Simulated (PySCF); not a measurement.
Cost against size for one kind of job: GIAO PBE0/pcSseg-1 NMR shielding, non-relativistic, gas phase in PySCF; work: shieldings, charges and field gradients. Hardware: one thread, Arm Neoverse N1 (aarch64), shared host. Times come from a shared host and carry two figures at best. Peak memory is the resident size of the whole Python process, interpreter and libraries included.

```json
{"species (SMILES)": "COC[SiH2]O[SiH3]", "atoms": "16", "electrons": "66", "basis functions": "166", "SCF cycles": "13", "wall time": "34 s", "peak memory": "0.75 GiB"}
{"species (SMILES)": "[SiH3]COCO[SiH3]", "atoms": "16", "electrons": "66", "basis functions": "166", "SCF cycles": "13", "wall time": "34 s", "peak memory": "0.75 GiB"}
{"species (SMILES)": "CN[SiH2][NH][GeH2][CH3]", "atoms": "18", "electrons": "84", "basis functions": "193", "SCF cycles": "12", "wall time": "58 s", "peak memory": "0.80 GiB"}
{"species (SMILES)": "[CH3][Al-]1([CH3])[Cl+][Al-]([F])([F])[Cl+]1", "atoms": "14", "electrons": "96", "basis functions": "194", "SCF cycles": "13", "wall time": "51 s", "peak memory": "0.86 GiB"}
{"species (SMILES)": "CCN[SiH2]C(C)C", "atoms": "22", "electrons": "66", "basis functions": "201", "SCF cycles": "12", "wall time": "?", "peak memory": "?"}
{"species (SMILES)": "C[Si@@H]([SiH2]O[SiH2]O)S[SiH3]", "atoms": "20", "electrons": "106", "basis functions": "231", "SCF cycles": "13", "wall time": "94 s", "peak memory": "1.1 GiB"}
```

Task: Estimate the withheld figures.

Result: `CCN[SiH2]C(C)C`: 60 s, 0.90 GiB.

Task: Which species took longest, and how many times the shortest run?

Result: `C[Si@@H]([SiH2]O[SiH2]O)S[SiH3]`, at 94 s: about 2.8 times the shortest (34 s).
